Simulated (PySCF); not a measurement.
A species of formula C3H7BrSi has this rotational fingerprint, computed with PySCF 2.14.0, PBE0-D3(BJ)/def2-SVP geometry optimisation, gas phase:

| Property | Result |
| --- | --- |
| Rotational constants | A = 7268, B = 1189, C = 1119 MHz |
| Dipole components | \|μa\| = 1.90 D, \|μb\| = 0.00 D, \|μc\| = 0.03 D |
| Inertial defect | -42.78 u·Å² |
| κ | -0.98 |

Question: Which candidate fits, each taken in the one conformer that was computed?
A. `[Br:1][SiH:2]1[CH2:3][CH2:4][CH2:5]1` with Br1–Si2–C3–C4 136°, Si2–C3–C4–C5 -23°, C3–C4–C5–Si2 23°, Br1–Si2–C5–C4 -136°
B. `[Br:1][SiH2:2][CH:3]1[CH2:4][CH2:5]1` with Br1–Si2–C3–C4 -36°

Answer: A. It is Br[SiH]1CCC1, a near-prolate asymmetric top, point group Cs. The candidates at the same level (rigid rotor, commonest isotopes):

| SMILES | A (MHz) | B (MHz) | C (MHz) | μa (D) | μb (D) | μc (D) | Δ (u·Å²) | point group | rotor |
| --- | --- | --- | --- | --- | --- | --- | --- | --- | --- |
| Br[SiH]1CCC1 | 7268 | 1189 | 1119 | 1.90 | 0.00 | 0.03 | -42.78 | Cs | near-prolate asymmetric top |
| Br[SiH2]C1CC1 | 4570 | 1439 | 1214 | 1.94 | 0.51 | 0.00 | -45.49 | Cs | asymmetric top |

`Br[SiH2]C1CC1` has A 37 % too low. In the right answer the mirror of this Cs structure is the ac plane, so μb vanishes by symmetry. No structure here is proved a minimum.

Cost: of two timed runs behind this (PBE0-D3(BJ)/def2-SVP geometry optimisation; inputs of 12 atoms), the shorter took 35 s of wall time and the longer 87 s, on one thread of Arm Neoverse V1 or Arm Neoverse V2. The hosts were shared with other jobs, which can slow a run.
